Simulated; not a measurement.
Task: Coherent X-ray form factor from a spherical all-electron density. Calculated with a radial shooting solver on a logarithmic mesh with Libxc functionals: scalar-relativistic Kohn-Sham, PBEsol, spin-polarised, spherical densities, finite nucleus; Fermi nuclear charge, rms radius of each element as measured or else 0.836 A^(1/3) + 0.57 fm.

sin(theta)/lambda (1/angstrom)  f0 (electrons)
0.05                                    92.170
0.1                                     89.811
0.15                                    86.273
0.2                                     82.016
0.25                                    77.482
0.3                                     73.011
0.4                                     64.979
0.5                                     58.394
0.6                                     52.963
0.8                                     44.353
1                                       37.811
1.25                                    31.541
1.5                                     26.530
2                                       19.193

The species is in the configuration that NIST lists as its ground one. Which atom or ion scatters so?

Result: The berkelium ion Bk4+, [Rn] 5f7. Extrapolating in s^2 from the first two rows gives f0(0) = 93.0, near the electron count 93; among species with that count, the fall with angle is slower the higher Z, and the table is that of Z = 97; from so few rows the species is fixed only to a neighbour or two.

Time and hardware: the calculation behind this needed 0.35 s of wall time on one thread (processor not recorded).
